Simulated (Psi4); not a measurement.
CH5AlCl2O (SMILES O.[CH3][Al]([Cl])[Cl]), singlet, geometry from GFN2-xTB (such geometries of metal compounds can be far from the true shape); Psi4 with HF/cc-pVQZ.

Here is a job for Psi4.
```
memory 2 GB

molecule {
0 1
Al   -0.09318300   -0.15692320   -0.20642043
Cl    1.22024511    1.28223271   -0.87957081
Cl    0.43255220   -1.29320217    1.43144622
C    -1.32402000   -0.98500479   -1.54232153
H    -1.75977844   -0.26061296   -2.23258498
H    -2.15282464   -1.52753169   -1.08408889
H    -0.80260321   -1.71336224   -2.16687151
O    -1.36924465    1.09225800    0.74184347
H    -1.83850629    0.86621155    1.55099539
H    -1.43438535    2.03374236    0.55331525
}

set {
  basis cc-pvqz
}

energy('scf')
print_variables()
```

**Question.** Write the output that Psi4 gives for this input, abridged.

**Answer.** 
```
   => Loading Basis Set <=

    Name: CC-PVQZ
    Role: ORBITAL
    Keyword: BASIS

         ---------------------------------------------------------
                                   SCF
               by Justin Turney, Rob Parrish, Andy Simmonett
                          and Daniel G. A. Smith
                              RHF Reference
         ---------------------------------------------------------

  ==> Geometry <==

    Molecular point group: c1
    Full point group: C1

    Geometry (in Angstrom), charge = 0, multiplicity = 1:

       Center              X                  Y                   Z               Mass
    ------------   -----------------  -----------------  -----------------  -----------------
         AL          -0.165843023286    -0.160206203024    -0.234746735150    26.981538530000
         CL           1.147585086714     1.278949706976    -0.907897115150    34.968852682000
         CL           0.359892176714    -1.296485173024     1.403119914850    34.968852682000
         C           -1.396680023286    -0.988287793024    -1.570647835150    12.000000000000
         H           -1.832438463286    -0.263895963024    -2.260911285150     1.007825032230
         H           -2.225484663286    -1.530814693024    -1.112415195150     1.007825032230
         H           -0.875263233286    -1.716645243024    -2.195197815150     1.007825032230
         O           -1.441904673286     1.088974996976     0.713517164850    15.994914619570
         H           -1.911166313286     0.862928546976     1.522669084850     1.007825032230
         H           -1.507045373286     2.030459356976     0.524988944850     1.007825032230

  Running in c1 symmetry.

  Rotational constants: A =      0.08084  B =      0.05515  C =      0.04832 [cm^-1]
  Rotational constants: A =   2423.65100  B =   1653.38778  C =   1448.48409 [MHz]
  Nuclear repulsion =  352.792858777945469

  Charge       = 0
  Multiplicity = 1
  Electrons    = 66
  Nalpha       = 33
  Nbeta        = 33

  ==> Algorithm <==

  SCF Algorithm Type is DF.
  DIIS enabled.
  MOM disabled.
  Fractional occupation disabled.
  Guess Type is SAD.
  Energy threshold   = 1.00e-06
  Density threshold  = 1.00e-06
  Integral threshold = 1.00e-12

  ==> Primary Basis <==

  Basis Set: CC-PVQZ
    Blend: CC-PVQZ
    Number of shells: 131
    Number of basis functions: 437
    Number of Cartesian functions: 537
    Spherical Harmonics?: true
    Max angular momentum: 4

   => Loading Basis Set <=

    Name: (CC-PVQZ AUX)
    Role: JKFIT
    Keyword: DF_BASIS_SCF

  ==> Integral Setup <==

  SCF_SUBTYPE=INCORE selected. In-core MEM_DF algorithm will be used.
  Using in-core AOs.

  ==> MemDFJK: Density-Fitted J/K Matrices <==

    J tasked:                   Yes
    K tasked:                   Yes
    wK tasked:                   No
    Algorithm:                 Core
    Schwarz Cutoff:           1E-12
    Mask sparsity (%):       9.3492
    Fitting Condition:        1E-10

   => Auxiliary Basis Set <=

  Basis Set: (CC-PVQZ AUX)
    Blend: CC-PVQZ-JKFIT
    Number of shells: 241
    Number of basis functions: 911
    Number of Cartesian functions: 1187
    Spherical Harmonics?: true
    Max angular momentum: 5

  Minimum eigenvalue in the overlap matrix is 6.9305287433E-05.
  Reciprocal condition number of the overlap matrix is 8.0600449316E-06.
    Using symmetric orthogonalization.

  ==> Pre-Iterations <==

  SCF Guess: Superposition of Atomic Densities via on-the-fly atomic UHF (no occupation information).

   -------------------------
    Irrep   Nso     Nmo
   -------------------------
     A        437     437
   -------------------------
    Total     437     437
   -------------------------

  ==> Iterations <==

                           Total Energy        Delta E     RMS |[F,P]|

   @DF-RHF iter SAD: -1275.85632479008336   -1.27586e+03   0.00000e+00
   @DF-RHF iter   1: -1276.69630312818299   -8.39978e-01   1.39630e-03 ADIIS/DIIS
   @DF-RHF iter   2: -1276.83674963648991   -1.40447e-01   6.78695e-04 ADIIS/DIIS
   @DF-RHF iter   3: -1276.87040984713281   -3.36602e-02   1.01135e-04 ADIIS/DIIS
   @DF-RHF iter   4: -1276.87187630149856   -1.46645e-03   4.09459e-05 DIIS
   @DF-RHF iter   5: -1276.87207523088841   -1.98929e-04   8.20013e-06 DIIS
   @DF-RHF iter   6: -1276.87208857220003   -1.33413e-05   2.29840e-06 DIIS
   @DF-RHF iter   7: -1276.87208949518708   -9.22987e-07   5.42193e-07 DIIS
  Energy and wave function converged.

  ==> Post-Iterations <==

    Orbital Energies [Eh]
    ---------------------

    Doubly Occupied:

[...]
    Virtual:

[...]
    Final Occupation by Irrep:
              A
    DOCC [    33 ]
    NA   [    33 ]
    NB   [    33 ]

  @DF-RHF Final Energy: -1276.87208949518708

   => Energetics <=

    Nuclear Repulsion Energy =            352.7928587779454688
    One-Electron Energy =               -2470.3072182859864370
    Two-Electron Energy =                 840.6422700128537144
    Total Energy =                      -1276.8720894951870832

Computation Completed

Properties will be evaluated at   0.000000,   0.000000,   0.000000 [a0]

Properties computed using the SCF density matrix

 Multipole Moments:

 ------------------------------------------------------------------------------------
     Multipole            Electronic (a.u.)      Nuclear  (a.u.)        Total (a.u.)
 ------------------------------------------------------------------------------------

 L = 1.  Multiply by 2.5417464519 to convert [e a0] to [Debye]
 Dipole X            :          7.4428981           -9.0622977           -1.6193996
 Dipole Y            :          1.5590269           -0.4094627            1.1495641
 Dipole Z            :          4.2561848           -3.5329109            0.7232739
 Magnitude           :                                                    2.1135463

 ------------------------------------------------------------------------------------

  Variable Map:
  ----------------------------------------------------------------------------
[...]
  Array Variable Map:
  ----------------------------------------------------------------------------
[...]
[...]
```
